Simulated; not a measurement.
The numbers below are computed, except where a source is named.
Cm LXXXIII, configuration [Ne] 3s2 3p2 (the NIST ground configuration).

Code: a radial shooting solver on a logarithmic mesh with Libxc functionals. Model: scalar-relativistic Kohn-Sham, r2SCAN, spin-polarised, spherical densities, finite nucleus; open shells are filled with parallel spins first (spin-orbit coupling, left out, can overturn this in heavy ions); meta-GGA in the generalised Kohn-Sham scheme; Fermi nuclear charge, rms radius 5.8153 fm.

Energy parts (hartree):
| part | energy |
|---|---|
| total | -21857.4439 |
| kinetic | 27669.3734 |
| electron-nucleus | -50855.3875 |
| Hartree | 1549.5947 |
| exchange-correlation | -221.0245 |

Orbitals (lengths in bohr, moments of r in powers of bohr):
orbital,occ.,eigenvalue (hartree),<1/r>,<r>
1s up,1,-5032.369,132.6,0.01280
1s down,1,-5031.738,132.6,0.01280
2s up,1,-1186.223,31.66,0.05316
2s down,1,-1185.938,31.65,0.05316
2p up,3,-1023.324,25.80,0.04994
2p down,3,-1022.805,25.80,0.04994
3s up,1,-478.2704,12.47,0.1299
3s down,1,-476.3964,12.46,0.1300
3p up,2,-431.2820,10.83,0.1320
3p down,0,-429.4490,10.83,0.1321

The highest occupied level is 3p up at -11735.8 eV. The electron density at the nucleus is 9.618e+06 e/bohr^3 (large components only). The density falls to 0.001 e/bohr^3 at r = 0.42 bohr. For comparison, the ionisation energy in NIST's Atomic Spectra Database is 12740 eV (theoretical). In exact Kohn-Sham theory the highest level is minus the ionisation energy, but local and semilocal functionals leave it too shallow, through self-interaction and a potential that decays too fast; potentials with the right tail come closer.

The calculation behind this needed 0.1 s (wall time) on one thread (processor not recorded).
